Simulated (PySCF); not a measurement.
Highest harmonic wavenumber (cm⁻¹) of eight silicon and germanium compounds: PBE-D3(BJ) beside B3LYP-D3(BJ), computed with PySCF for isolated molecules in the bases named; differences from unrounded values. The eight are the first of their class met in an unordered collection, after screening for sound electronic states; none was chosen by its value. Each level has its own optimised geometry.

| molecule | basis | B3LYP-D3(BJ) | PBE-D3(BJ) | difference |
|---|---|---|---|---|
| F₄H₂SSi₂, SMILES [SiH2](F)S[Si](F)(F)F | def2-SVP | 2303 | 2236 | -68 |
| Ge(F)2(Me)2 (C₂H₆F₂Ge), SMILES [CH3][Ge]([CH3])([F])[F] | def2-SVP | 3157 | 3110 | -47 |
| Si(H)(Me)(NH2)2 (CH₈N₂Si), SMILES C[SiH](N)N | def2-SVP | 3641 | 3563 | -78 |
| CH4ClGeNSi, SMILES Cl[Si@H]1N=[CH][GeH2]1 | def2-SVP | 3025 | 2954 | -71 |
| CH5FO2Si2, SMILES F[Si@H]1OC[SiH2]O1 | def2-SVP | 3085 | 3019 | -66 |
| C2H5ClOSi2, SMILES Cl[SiH2]C#C[SiH2]O | def2-SVP | 3872 | 3763 | -109 |
| CH5ClGeO2, SMILES [CH3][Ge]([OH])([OH])[Cl] | def2-SVP | 3839 | 3727 | -111 |
| Si(Me)(Cl)3 (CH3Cl3Si), SMILES C[Si](Cl)(Cl)Cl | def2-SVP | 3144 | 3096 | -47 |

PBE-D3(BJ) lies below B3LYP-D3(BJ) in 8 and above it in 0 of the eight; the mean signed difference is -75 and the largest -111 cm⁻¹.
